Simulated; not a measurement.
Reactions of `[NH2][Al]([F])[PH]O`.

Computed with an electronic-structure code on PBE0-D4/def2-TZVP structures; ΔE is electronic, products minus reactants. CBS: MP2 limit from def2 TZ/QZ plus the TZ coupled-cluster correction, frozen cores. This one scheme is used for every species. DFT in def2-TZVPP. For Br, Se outer-core shells are correlated without core-valence functions, which leaves a few kJ/mol of doubt a bond. Scalar relativity is left out up to krypton. Each species was taken in one conformer, which may not be the lowest.

```tsv
reaction	PBE-D4 (kcal/mol)	CCSD(T)/CBS(def2) (kcal/mol)
`[NH2][Al]([F])[PH]O` + `CN([SiH3])[SiH3]` → `[NH2][Al]([F])[PH2]` + `CN([SiH3])[SiH2]O`	-33.3	-35.9
`[NH2][Al]([F])[PH]O` + `N[SiH2][SiH2][SeH]` → `N[SiH2][Al]([NH2])[F]` + `OP[SiH2][SeH]`	3.7	4.2
`[NH2][Al]([F])[PH]O` + `CC[SiH2]F` → `CC[SiH2]PO` + `[NH2][Al]([F])[F]`	-7.6	-7.9
`[NH2][Al]([F])[PH]O` + `CSS` → `OPS` + `C[S][Al]([NH2])[F]`	-29.9	-32.9
`[NH2][Al]([F])[PH]O` + `[SeH][SiH2]Br` → `[NH2][Al]([F])[Br]` + `OP[SiH2][SeH]`	-11.4	-12.6
```

Largest T1 diagnostic: 0.014, for `OPS`.

Wall times of runs on species here: PBE0-D4/def2-TZVP vibrational analysis (10 runs), 30 s to 2.6 min each. They ran on 2 to 4 threads of various AMD EPYC, Arm Neoverse and Intel Xeon processors (where recorded), plus one NVIDIA H100 GPU for one of the runs. Some shared hosts and GPUs; development build.
